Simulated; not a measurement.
Basis sets compared for Cu(nacnacMe)(PH3) (C7H16CuN2P). The state is a singlet with charge 0. Geometry r2SCAN-D4/def2-SVP. The program on 2 threads of AMD EPYC 7R13 on a shared host and a share (18 GiB) of an NVIDIA H100 80GB HBM3; times are rough, and most runs start from earlier orbitals.

```xyz
27

Cu   -0.9759   -0.9524    0.3358
N    -1.2058    0.9221   -0.0201
C    -2.5036    1.5653    0.0252
C    -0.1357    1.6586   -0.3231
C    -0.3106    3.1332   -0.6105
C     1.1842    1.1545   -0.3988
C     1.6789   -0.1529   -0.1806
C     3.1712   -0.3425   -0.3390
N     0.9205   -1.1990    0.1518
C     1.5577   -2.4858    0.3486
H    -2.5530    2.3908    0.7623
H    -3.2661    0.8264    0.3105
H    -2.8083    1.9926   -0.9508
H    -1.0042    3.2969   -1.4525
H    -0.7445    3.6590    0.2569
H     0.6463    3.6104   -0.8562
H     1.9428    1.8936   -0.6630
H     3.6650    0.5918   -0.6339
H     3.3985   -1.1083   -1.0995
H     3.6304   -0.6918    0.6015
H     2.3426   -2.4673    1.1300
H     2.0357   -2.8753   -0.5723
H     0.8028   -3.2215    0.6606
P    -2.4713   -2.4075    0.7861
H    -3.7433   -2.0839    1.3575
H    -2.2447   -3.5209    1.6554
H    -3.0096   -3.1863   -0.2818
```

Single mean-field runs in def2-TZVP are fitted with def2-universal-jkfit.

Binding counts from free atoms (Cu doublet, N quartet, C triplet, H doublet, P quartet) in the same basis, without a counterpoise term.

```csv
level,functions,energy (Eh),HOMO (eV),LUMO (eV),binding per atom (eV),wall time
PBE-D4/def2-SVP,255,-2366.2818,-3.85,-0.77,4.18,3 s
PBE0-D4/def2-SVP,255,-2366.3539,-4.73,0.11,4.09,3.8 s
```

Q: Estimate the rows for PBE-D4/def2-TZVP (with forces), PBE0-D4/def2-TZVP.

A: 
| level | functions | energy (Eh) | HOMO (eV) | LUMO (eV) | binding per atom (eV) | wall time |
| --- | --- | --- | --- | --- | --- | --- |
| PBE-D4/def2-TZVP (with forces) | 457 | -2367.0680 | -4.09 | -1.01 | 4.12 | 3 s |
| PBE0-D4/def2-TZVP | 457 | -2367.1217 | -4.93 | -0.10 | 4.03 | 3.2 s |
